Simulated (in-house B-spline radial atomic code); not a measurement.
Ionisation energies along the 7-electron series, configuration 1s2 2s2 2p1/2(2) 2p3/2(1), as differences of self-consistent energies. Dirac energy differences include first-order Breit, QED and recoil terms. NIST's values go from ground level to ground level; the uncertainty of those that are theory runs from under 0.1 % in few-electron ions to several per cent in heavy many-electron ones. Computed with a radial B-spline atomic code at the basis-set limit: Dirac-Hartree-Fock, jj configuration that fills j = l - 1/2 first, finite nuclei.

A number in brackets counts the electrons of a j subshell.

```json
{"ion": "Po77+", "configuration after": "[He] 2s2 2p1/2(2)", "ionisation energy (eV)": "21860.1", "IE/(q+1)² (eV)": "3.593", "-ε less Coulomb ΔSCF (eV)": "1.5861", "Breit and QED recoil part (eV)": "-25.014", "tabulated value (eV)": "21860", "tabulated kind": "tabulated theory", "computed minus tabulated (eV)": "0"}
{"ion": "At78+", "configuration after": "[He] 2s2 2p1/2(2)", "ionisation energy (eV)": "22424.0", "IE/(q+1)² (eV)": "3.593", "-ε less Coulomb ΔSCF (eV)": "1.5841", "Breit and QED recoil part (eV)": "-25.98", "tabulated value (eV)": "22420", "tabulated kind": "tabulated theory", "computed minus tabulated (eV)": "4"}
{"ion": "Rn79+", "configuration after": "[He] 2s2 2p1/2(2)", "ionisation energy (eV)": "22995.6", "IE/(q+1)² (eV)": "3.5931", "-ε less Coulomb ΔSCF (eV)": "1.582", "Breit and QED recoil part (eV)": "-26.97", "tabulated value (eV)": "22990", "tabulated kind": "tabulated theory", "computed minus tabulated (eV)": "6"}
{"ion": "Fr80+", "configuration after": "[He] 2s2 2p1/2(2)", "ionisation energy (eV)": "23574.7", "IE/(q+1)² (eV)": "3.5932", "-ε less Coulomb ΔSCF (eV)": "1.5797", "Breit and QED recoil part (eV)": "-27.985", "tabulated value (eV)": "23570", "tabulated kind": "tabulated theory", "computed minus tabulated (eV)": "5"}
{"ion": "Ra81+", "configuration after": "[He] 2s2 2p1/2(2)", "ionisation energy (eV)": "24161.6", "IE/(q+1)² (eV)": "3.5933", "-ε less Coulomb ΔSCF (eV)": "1.5772", "Breit and QED recoil part (eV)": "-29.025", "tabulated value (eV)": "24160", "tabulated kind": "tabulated theory", "computed minus tabulated (eV)": "2"}
{"ion": "Ac82+", "configuration after": "[He] 2s2 2p1/2(2)", "ionisation energy (eV)": "24756.1", "IE/(q+1)² (eV)": "3.5936", "-ε less Coulomb ΔSCF (eV)": "1.5746", "Breit and QED recoil part (eV)": "-30.09", "tabulated value (eV)": "24760", "tabulated kind": "tabulated theory", "computed minus tabulated (eV)": "-4"}
{"ion": "Th83+", "configuration after": "[He] 2s2 2p1/2(2)", "ionisation energy (eV)": "25358.3", "IE/(q+1)² (eV)": "3.5939", "-ε less Coulomb ΔSCF (eV)": "1.5718", "Breit and QED recoil part (eV)": "-31.18", "tabulated value (eV)": "25360", "tabulated kind": "tabulated theory", "computed minus tabulated (eV)": "-2"}
{"ion": "Pa84+", "configuration after": "[He] 2s2 2p1/2(2)", "ionisation energy (eV)": "25968.2", "IE/(q+1)² (eV)": "3.5942", "-ε less Coulomb ΔSCF (eV)": "1.5688", "Breit and QED recoil part (eV)": "-32.296", "tabulated value (eV)": "25970", "tabulated kind": "tabulated theory", "computed minus tabulated (eV)": "-2"}
{"ion": "U85+", "configuration after": "[He] 2s2 2p1/2(2)", "ionisation energy (eV)": "?", "IE/(q+1)² (eV)": "?", "-ε less Coulomb ΔSCF (eV)": "?", "Breit and QED recoil part (eV)": "?", "tabulated value (eV)": "?", "tabulated kind": "tabulated theory", "computed minus tabulated (eV)": "?"}
{"ion": "Np86+", "configuration after": "[He] 2s2 2p1/2(2)", "ionisation energy (eV)": "27211.3", "IE/(q+1)² (eV)": "3.5951", "-ε less Coulomb ΔSCF (eV)": "1.5622", "Breit and QED recoil part (eV)": "-34.605", "tabulated value (eV)": "27210", "tabulated kind": "tabulated theory", "computed minus tabulated (eV)": "1"}
{"ion": "Pu87+", "configuration after": "[He] 2s2 2p1/2(2)", "ionisation energy (eV)": "?", "IE/(q+1)² (eV)": "?", "-ε less Coulomb ΔSCF (eV)": "?", "Breit and QED recoil part (eV)": "?", "tabulated value (eV)": "?", "tabulated kind": "tabulated theory", "computed minus tabulated (eV)": "?"}
{"ion": "Am88+", "configuration after": "[He] 2s2 2p1/2(2)", "ionisation energy (eV)": "28485.6", "IE/(q+1)² (eV)": "3.5962", "-ε less Coulomb ΔSCF (eV)": "1.5548", "Breit and QED recoil part (eV)": "-37.02", "tabulated value (eV)": "28500", "tabulated kind": "tabulated theory", "computed minus tabulated (eV)": "-14"}
{"ion": "Cm89+", "configuration after": "[He] 2s2 2p1/2(2)", "ionisation energy (eV)": "29134.5", "IE/(q+1)² (eV)": "3.5968", "-ε less Coulomb ΔSCF (eV)": "1.5507", "Breit and QED recoil part (eV)": "-38.266", "tabulated value (eV)": "29100", "tabulated kind": "tabulated theory", "computed minus tabulated (eV)": "34"}
{"ion": "Bk90+", "configuration after": "[He] 2s2 2p1/2(2)", "ionisation energy (eV)": "29791.2", "IE/(q+1)² (eV)": "3.5975", "-ε less Coulomb ΔSCF (eV)": "1.5463", "Breit and QED recoil part (eV)": "-39.54", "tabulated value (eV)": "29800", "tabulated kind": "tabulated theory", "computed minus tabulated (eV)": "-9"}
{"ion": "Cf91+", "configuration after": "[He] 2s2 2p1/2(2)", "ionisation energy (eV)": "?", "IE/(q+1)² (eV)": "?", "-ε less Coulomb ΔSCF (eV)": "?", "Breit and QED recoil part (eV)": "?", "tabulated value (eV)": "?", "tabulated kind": "tabulated theory", "computed minus tabulated (eV)": "?"}
{"ion": "Es92+", "configuration after": "[He] 2s2 2p1/2(2)", "ionisation energy (eV)": "31128.5", "IE/(q+1)² (eV)": "3.5991", "-ε less Coulomb ΔSCF (eV)": "1.5369", "Breit and QED recoil part (eV)": "-42.169", "tabulated value (eV)": "31100", "tabulated kind": "tabulated theory", "computed minus tabulated (eV)": "29"}
{"ion": "Fm93+", "configuration after": "[He] 2s2 2p1/2(2)", "ionisation energy (eV)": "31809.1", "IE/(q+1)² (eV)": "3.5999", "-ε less Coulomb ΔSCF (eV)": "1.5317", "Breit and QED recoil part (eV)": "-43.525", "tabulated value (eV)": "31800", "tabulated kind": "tabulated theory", "computed minus tabulated (eV)": "9"}
{"ion": "Md94+", "configuration after": "[He] 2s2 2p1/2(2)", "ionisation energy (eV)": "32497.6", "IE/(q+1)² (eV)": "3.6008", "-ε less Coulomb ΔSCF (eV)": "1.5262", "Breit and QED recoil part (eV)": "-44.909", "tabulated value (eV)": "32500", "tabulated kind": "tabulated theory", "computed minus tabulated (eV)": "-2"}
{"ion": "No95+", "configuration after": "[He] 2s2 2p1/2(2)", "ionisation energy (eV)": "33194.1", "IE/(q+1)² (eV)": "3.6018", "-ε less Coulomb ΔSCF (eV)": "1.5204", "Breit and QED recoil part (eV)": "-46.32", "tabulated value (eV)": "33200", "tabulated kind": "tabulated theory", "computed minus tabulated (eV)": "-6"}
```

**Question.** Fill in the row of U85+.

**Answer.** ionisation energy (eV): 26585.9; IE/(q+1)² (eV): 3.5946; -ε less Coulomb ΔSCF (eV): 1.5656; Breit and QED recoil part (eV): -33.438; tabulated value (eV): 26590; computed minus tabulated (eV): -4.

**Question.** Fill in the row of Pu87+.

**Answer.** ionisation energy (eV): 27844.5; IE/(q+1)² (eV): 3.5956; -ε less Coulomb ΔSCF (eV): 1.5586; Breit and QED recoil part (eV): -35.799; tabulated value (eV): 27840; computed minus tabulated (eV): 5.

**Question.** Fill in the row of Cf91+.

**Answer.** ionisation energy (eV): 30455.9; IE/(q+1)² (eV): 3.5983; -ε less Coulomb ΔSCF (eV): 1.5417; Breit and QED recoil part (eV): -40.841; tabulated value (eV): 30500; computed minus tabulated (eV): -44.

Time and hardware: 38 timed runs behind this took 0.07 to 0.38 s of wall time each (median 0.12 s), on one thread (processor not recorded).
